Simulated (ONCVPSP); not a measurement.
## Transferability test, ONCV potential for W (Z = 74)

- Element: W (Z = 74)
- Generator: ONCVPSP 4.0.1
- Type: optimised norm-conserving Vanderbilt (ONCV)
- Functional: PBEsol
- Relativity: scalar-relativistic
- Frozen core: [Xe]
- Valence charge: 20
- Reference configuration: 4f14 5d4 6s2
- Partial waves: 6s: rc 2.45 bohr, ncon 4, nbas 7, qcut 2.5 1/bohr, 2 projectors, debl 3.7 Ha; p scattering state at 0.18 Ha: rc 2.80 bohr, ncon 4, nbas 9, qcut 2.8 1/bohr, 3 projectors, debl 2.6 Ha; 5d: rc 2.70 bohr, ncon 3, nbas 8, qcut 4.7 1/bohr, 1 projector; 4f: rc 0.65 bohr, ncon 4, nbas 8, qcut 22.9 1/bohr, 2 projectors, debl 2 Ha
- Local potential: polynomial inside 0.65 bohr (lpopt 5, dvloc0 2 Ha)
- Core correction: Teter function, fcfact 5.5, rcfact 1.45

In the p channel the program set the typed energies aside and used 0.050, 2.650, 5.250 Ha.

Energies are relative to the spin-unpolarised reference configuration 4f14 5d4 6s2; without spin polarisation the order of configurations can differ from experiment.

```csv
valence configuration,charge,ΔE all-electron (eV),error AE − PS (meV)
4f14 5d4 6s1,+1,8.925,-13
4f14 5d4 6s0,+2,24.621,-113
4f14 5d3 6s0,+3,50.025,-343
4f14 5d3 6s2,+1,8.874,-18
```

Note: ghosts flagged at negative energy: s at -765.6 eV, s at -88.4 eV, p at -371.5 eV; GHOST(+) flagged for d at 47.6 eV, p at 110.3 eV. A true bound ghost makes a file unfit for plane-wave use.

Timing: the ONCVPSP run behind this took 12 s on one thread (processor not recorded).
